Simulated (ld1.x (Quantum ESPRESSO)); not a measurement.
lead (Pb): TM pseudisation with LDA (PZ), scalar-relativistic reference atom.

Input for ld1.x (Quantum ESPRESSO) 7.5:

```
&input
   title='Pb', zed=82., rel=1, dft='PZ', iswitch=3,
   config='[Xe] 4f14 5d10 6s2 6p2',
   nld=3, rlderiv=2.05, eminld=-4.0, emaxld=5.0, deld=0.02
 /
 &inputp
   pseudotype=2, tm=.true., lloc=-1, rcloc=1.40,
   nlcc=.true., new_core_ps=.true.,
   file_pseudopw='Pb.UPF', file_wfcaegen='ae.wfc', file_wfcncgen='nc.wfc', file_beta='beta', file_chi='chi'
 /
3
6S  1  0   2.00   0.00  1.90  1.90  0.0
6P  2  1   2.00   0.00  1.90  1.90  0.0
5D  3  2  10.00   0.00  1.70  1.70  0.0
 &test
   configts(1)='5d10 6s2 6p2'
 /
```

Command:

```bash
ld1.x < Pb.in > Pb.out
```

Output (shortened: banner, matrices, multipoles, cross overlaps and the repeated all-electron block are left out):

```
Program LD1 v.7.5
     --------------------------- All-electron run ----------------------------

     Pb
     scalar relativistic calculation

     atomic number is 82.00
     dft =PZ   lsd =0 sic =0 latt =0  beta=0.20 tr2=1.0E-14
     Exchange-correlation= PZ
                           (   1   1   0   0   0   0   0)
     mesh =1281 r(mesh) =  98.81810 a.u. xmin = -7.00 dx = 0.01250
     1 Ry =  13.60569312 eV, c = 137.03599908

     n l     nl                  e(Ry)          e(Ha)          e(eV)
     1 0     1S 1( 2.00)     -6472.9756     -3236.4878    -88069.3200
     2 0     2S 1( 2.00)     -1157.8566      -578.9283    -15753.4421
     2 1     2P 1( 6.00)      -993.4006      -496.7003    -13515.9043
     3 0     3S 1( 2.00)      -277.9193      -138.9597     -3781.2852
     3 1     3P 1( 6.00)      -230.7801      -115.3901     -3139.9233
     4 0     4S 1( 2.00)       -62.8655       -31.4328      -855.3293
     4 1     4P 1( 6.00)       -47.4160       -23.7080      -645.1274
     3 2     3D 1(10.00)      -182.6636       -91.3318     -2485.2643
     5 0     5S 1( 2.00)       -10.6149        -5.3074      -144.4228
     5 1     5P 1( 6.00)        -6.3177        -3.1589       -85.9569
     4 2     4D 1(10.00)       -29.5427       -14.7713      -401.9482
     4 3     4F 1(14.00)        -9.7944        -4.8972      -133.2591
     5 2     5D 1(10.00)        -1.5646        -0.7823       -21.2870
     6 0     6S 1( 2.00)        -0.9058        -0.4529       -12.3238
     6 1     6P 1( 2.00)        -0.2727        -0.1363        -3.7103

     final scf error:  6.7E-15 reached in  29 iterations

     Etot =  -41741.400205 Ry,  -20870.700103 Ha, -567920.681719 eV

     Ekin =   47183.676117 Ry,   23591.838058 Ha,  641966.617658 eV
     Encl = -104252.812133 Ry,  -52126.406066 Ha,-1418431.769088 eV
     Eh   =   16078.193904 Ry,    8039.096952 Ha,  218754.972225 eV
     Exc  =    -750.458093 Ry,    -375.229046 Ha,  -10210.502514 eV

     normalization and overlap integrals

     s(1S/1S) =  1.000000  <r> =   0.0161  <r2> =    0.0004  r(max) =   0.0099
     s(2S/2S) =  1.000000  <r> =   0.0676  <r2> =    0.0054  r(max) =   0.0575
     s(2P/2P) =  1.000000  <r> =   0.0615  <r2> =    0.0046  r(max) =   0.0476
     s(3S/3S) =  1.000000  <r> =   0.1746  <r2> =    0.0349  r(max) =   0.1622
     s(3P/3P) =  1.000000  <r> =   0.1766  <r2> =    0.0362  r(max) =   0.1622
     s(4S/4S) =  1.000000  <r> =   0.3845  <r2> =    0.1668  r(max) =   0.3609
     s(4P/4P) =  1.000000  <r> =   0.4103  <r2> =    0.1912  r(max) =   0.3842
     s(3D/3D) =  1.000000  <r> =   0.1600  <r2> =    0.0299  r(max) =   0.1311
     s(5S/5S) =  1.000000  <r> =   0.8524  <r2> =    0.8144  r(max) =   0.7833
     s(5P/5P) =  1.000000  <r> =   0.9763  <r2> =    1.0758  r(max) =   0.8766
     s(4D/4D) =  1.000000  <r> =   0.4312  <r2> =    0.2146  r(max) =   0.3890
     s(4F/4F) =  1.000000  <r> =   0.4539  <r2> =    0.2468  r(max) =   0.3476
     s(5D/5D) =  1.000000  <r> =   1.3067  <r2> =    1.9925  r(max) =   1.0707
     s(6S/6S) =  1.000000  <r> =   2.3044  <r2> =    6.0362  r(max) =   1.9509
     s(6P/6P) =  1.000000  <r> =   3.3422  <r2> =   13.0358  r(max) =   2.6334

     ------------------------ End of All-electron run ------------------------

     --------------------- Generating NC pseudopotential ---------------------

      Generating local potential from pseudized AE potential:
      Matching radius rcloc =   1.4000

      Local pseudo, rcloc= 1.410 Estimated cut-off energy=    12.70 Ry

      Computing core charge for nlcc:

       r > 0.89 : true rho core
      Core charge pseudized with two Bessel functions
      Integrated core pseudo-charge :  20.88

      Wfc   6S  rcut= 1.903  Using Troullier-Martins method

      Wfc   6P  rcut= 1.903  Using Troullier-Martins method

      Wfc   5D  rcut= 1.679  Using Troullier-Martins method

     ------------------- End of pseudopotential generation -------------------

     Computing logarithmic derivative in   2.03817
     Computing logarithmic derivative in   2.03817
     Computing the partial wave expansion
     R is outside the sphere for l=    0 j= 0.00
     R is outside the sphere for l=    1 j= 0.00
     R is outside the sphere for l=    2 j= 0.00

     ---------------------- Testing the pseudopotential ----------------------

     Pb
     scalar relativistic calculation

     atomic number is 82.00   valence charge is 14.00
     dft =PZ   lsd =0 sic =0 latt =0  beta=0.20 tr2=1.0E-14
     mesh =1281 r(mesh) =  98.81810 xmin = -7.00 dx = 0.01250

     n l     nl             e AE (Ry)        e PS (Ry)    De AE-PS (Ry)
     3 2     5D   1(10.00)       -1.56456       -1.56457        0.00001
     1 0     6S   1( 2.00)       -0.90579       -0.90579        0.00000
     2 1     6P   1( 2.00)       -0.27270       -0.27269       -0.00000

     eps = 2.3E-15  iter =  6

     Etot =  -41741.400205 Ry,  -20870.700103 Ha, -567920.681719 eV
     Etotps =  -176.777489 Ry,     -88.388744 Ha,   -2405.180264 eV

     Ekin =      71.724601 Ry,      35.862301 Ha,     975.862911 eV
     Encl =    -284.629760 Ry,    -142.314880 Ha,   -3872.585164 eV
     Ehrt =     106.273501 Ry,      53.136750 Ha,    1445.924636 eV
     Ecxc =     -76.222948 Ry,     -38.111474 Ha,   -1037.066041 eV
     (Ecc =     -55.034934 Ry,     -27.517467 Ha,    -748.788424 eV)
     Epseu=       6.077117 Ry,       3.038559 Ha,      82.683394 eV

     ---------------------- End of pseudopotential test ----------------------
```

Note: ghost states, extra bound levels that the all-electron valence spectrum of the same l lacks: s at -168.8 eV, p at -43.2 eV. A true bound ghost makes a file unfit for plane-wave use.

Generation and configuration tests took about 2.2 s on one core of a shared server CPU.

Transferability test of the new file with ld1.x, input:

```
&input
   title='Pb', zed=82., rel=1, dft='PZ', iswitch=2,
   config='[Xe] 4f14 5d10 6s2 6p2'
 /
 &test
   file_pseudo='Pb.UPF', nconf=10,
   configts(1)='5d10 6s2 6p2',
   configts(2)='5d10 6s2 6p1',
   configts(3)='5d10 6s2 6p0',
   configts(4)='5d10 6s1 6p0',
   configts(5)='5d9 6s2 6p3',
   configts(6)='5d10 6s1 6p2',
   configts(7)='5d10 6s0 6p0',
   configts(8)='5d10 6s2 6p2.3',
   configts(9)='5d10 6s2 6p2', lsdts(9)=1,
   configts(10)='5d10 6s2 6p1', lsdts(10)=1
 /
```

```bash
ld1.x < Pb.test.in > Pb.test.out
```

Pseudopotential blocks of its output, shortened (energy terms left out):

```
     ---------------------- Testing the pseudopotential ----------------------

     n l     nl             e AE (Ry)        e PS (Ry)    De AE-PS (Ry)
     3 2     5D   1(10.00)       -1.56456       -1.56457        0.00001
     1 0     6S   1( 2.00)       -0.90579       -0.90579        0.00000
     2 1     6P   1( 2.00)       -0.27270       -0.27269       -0.00000

     eps = 5.4E-15  iter =  4

     Etot =  -41741.400205 Ry,  -20870.700103 Ha, -567920.681719 eV
     Etotps =  -176.777488 Ry,     -88.388744 Ha,   -2405.180258 eV

     ---------------------- End of pseudopotential test ----------------------

          ---------------------- Testing the pseudopotential ----------------------

     n l     nl             e AE (Ry)        e PS (Ry)    De AE-PS (Ry)
     3 2     5D   1(10.00)       -2.13330       -2.13225       -0.00105
     1 0     6S   1( 2.00)       -1.43999       -1.44007        0.00008
     2 1     6P   1( 1.00)       -0.74626       -0.74630        0.00004

     eps = 4.8E-15  iter = 14

     Etot =  -41740.898017 Ry,  -20870.449008 Ha, -567913.849094 eV
     Etotps =  -176.275057 Ry,     -88.137528 Ha,   -2398.344329 eV
     dEtot_ae =       0.502189 Ry
     dEtot_ps =       0.502432 Ry,   Delta E=      -0.000243 Ry

     ---------------------- End of pseudopotential test ----------------------

          ---------------------- Testing the pseudopotential ----------------------

     n l     nl             e AE (Ry)        e PS (Ry)    De AE-PS (Ry)
     3 2     5D   1(10.00)       -2.79799       -2.79440       -0.00359
     1 0     6S   1( 2.00)       -2.04893       -2.04908        0.00015
     2 1     6P   1( 0.00)       -1.28584       -1.28585        0.00002

     eps = 1.4E-15  iter =  9

     Etot =  -41739.886521 Ry,  -20869.943261 Ha, -567900.086994 eV
     Etotps =  -175.263035 Ry,     -87.631517 Ha,   -2384.575068 eV
     dEtot_ae =       1.513684 Ry
     dEtot_ps =       1.514454 Ry,   Delta E=      -0.000769 Ry

     ---------------------- End of pseudopotential test ----------------------

          ---------------------- Testing the pseudopotential ----------------------

     n l     nl             e AE (Ry)        e PS (Ry)    De AE-PS (Ry)
     3 2     5D   1(10.00)       -3.65181       -3.64519       -0.00663  !
     1 0     6S   1( 1.00)       -2.79170       -2.79319        0.00149
     2 1     6P   1( 0.00)       -1.94238       -1.94265        0.00028

     eps = 4.4E-16  iter =  7

     Etot =  -41737.470051 Ry,  -20868.735026 Ha, -567867.209247 eV
     Etotps =  -172.844982 Ry,     -86.422491 Ha,   -2351.675788 eV
     dEtot_ae =       3.930154 Ry
     dEtot_ps =       3.932506 Ry,   Delta E=      -0.002352 Ry

     ---------------------- End of pseudopotential test ----------------------

          ---------------------- Testing the pseudopotential ----------------------

     n l     nl             e AE (Ry)        e PS (Ry)    De AE-PS (Ry)
     3 2     5D   1( 9.00)       -1.88407       -1.90197        0.01790  !
     1 0     6S   1( 2.00)       -1.05265       -1.05255       -0.00011
     2 1     6P   1( 3.00)       -0.34809       -0.34736       -0.00073

     eps = 7.7E-15  iter = 13

     Etot =  -41739.986530 Ry,  -20869.993265 Ha, -567901.447691 eV
     Etotps =  -175.354908 Ry,     -87.677454 Ha,   -2385.825069 eV
     dEtot_ae =       1.413675 Ry
     dEtot_ps =       1.422580 Ry,   Delta E=      -0.008905 Ry

     ---------------------- End of pseudopotential test ----------------------

          ---------------------- Testing the pseudopotential ----------------------

     n l     nl             e AE (Ry)        e PS (Ry)    De AE-PS (Ry)
     3 2     5D   1(10.00)       -2.25919       -2.25810       -0.00109
     1 0     6S   1( 1.00)       -1.52510       -1.52580        0.00070
     2 1     6P   1( 2.00)       -0.80767       -0.80782        0.00015

     eps = 2.5E-15  iter = 13

     Etot =  -41740.192550 Ry,  -20870.096275 Ha, -567904.250727 eV
     Etotps =  -175.569179 Ry,     -87.784589 Ha,   -2388.740365 eV
     dEtot_ae =       1.207656 Ry
     dEtot_ps =       1.208310 Ry,   Delta E=      -0.000654 Ry

     ---------------------- End of pseudopotential test ----------------------

          ---------------------- Testing the pseudopotential ----------------------

     n l     nl             e AE (Ry)        e PS (Ry)    De AE-PS (Ry)
     3 2     5D   1(10.00)       -4.55200       -4.54379       -0.00821  !
     1 0     6S   1( 0.00)       -3.56350       -3.56843        0.00494
     2 1     6P   1( 0.00)       -2.62723       -2.62901        0.00178

     eps = 1.7E-17  iter =  7

     Etot =  -41734.295370 Ry,  -20867.147685 Ha, -567824.015512 eV
     Etotps =  -169.666207 Ry,     -84.833104 Ha,   -2308.426352 eV
     dEtot_ae =       7.104835 Ry
     dEtot_ps =       7.111281 Ry,   Delta E=      -0.006446 Ry

     ---------------------- End of pseudopotential test ----------------------

          ---------------------- Testing the pseudopotential ----------------------

     n l     nl             e AE (Ry)        e PS (Ry)    De AE-PS (Ry)
     3 2     5D   1(10.00)       -1.42027       -1.42040        0.00012
     1 0     6S   1( 2.00)       -0.76745       -0.76744       -0.00001
     2 1     6P   1( 2.30)       -0.15011       -0.15009       -0.00001

     eps = 3.2E-15  iter =  6

     Etot =  -41741.463313 Ry,  -20870.731656 Ha, -567921.540341 eV
     Etotps =  -176.840621 Ry,     -88.420311 Ha,   -2406.039224 eV
     dEtot_ae =      -0.063108 Ry
     dEtot_ps =      -0.063133 Ry,   Delta E=       0.000025 Ry

     ---------------------- End of pseudopotential test ----------------------

          ---------------------- Testing the pseudopotential ----------------------

     n l     nl             e AE (Ry)        e PS (Ry)    De AE-PS (Ry)
     3 2     5D   1( 5.00)       -1.56317       -1.56348        0.00031
     1 0     6S   1( 1.00)       -0.92567       -0.92579        0.00011
     2 1     6P   1( 2.00)       -0.29718       -0.29716       -0.00002
     3 2     5D   2( 5.00)       -1.54940       -1.54880       -0.00060
     1 0     6S   2( 1.00)       -0.86730       -0.86712       -0.00017
     2 1     6P   2( 0.00)       -0.22769       -0.22766       -0.00003

     eps = 9.4E-15  iter =  9

     Etot =  -41741.433433 Ry,  -20870.716717 Ha, -567921.133808 eV
     Etotps =  -176.810746 Ry,     -88.405373 Ha,   -2405.632755 eV
     dEtot_ae =      -0.033228 Ry
     dEtot_ps =      -0.033258 Ry,   Delta E=       0.000030 Ry

     ---------------------- End of pseudopotential test ----------------------

          ---------------------- Testing the pseudopotential ----------------------

     n l     nl             e AE (Ry)        e PS (Ry)    De AE-PS (Ry)
     3 2     5D   1( 5.00)       -2.13603       -2.13521       -0.00082
     1 0     6S   1( 1.00)       -1.45567       -1.45583        0.00017
     2 1     6P   1( 1.00)       -0.76493       -0.76498        0.00005
     3 2     5D   2( 5.00)       -2.12724       -2.12581       -0.00142
     1 0     6S   2( 1.00)       -1.41968       -1.41965       -0.00003
     2 1     6P   2( 0.00)       -0.72144       -0.72145        0.00001

     eps = 5.2E-15  iter = 17

     Etot =  -41740.908686 Ry,  -20870.454343 Ha, -567913.994251 eV
     Etotps =  -176.285741 Ry,     -88.142871 Ha,   -2398.489698 eV
     dEtot_ae =       0.491520 Ry
     dEtot_ps =       0.491747 Ry,   Delta E=      -0.000227 Ry

     ---------------------- End of pseudopotential test ----------------------
```
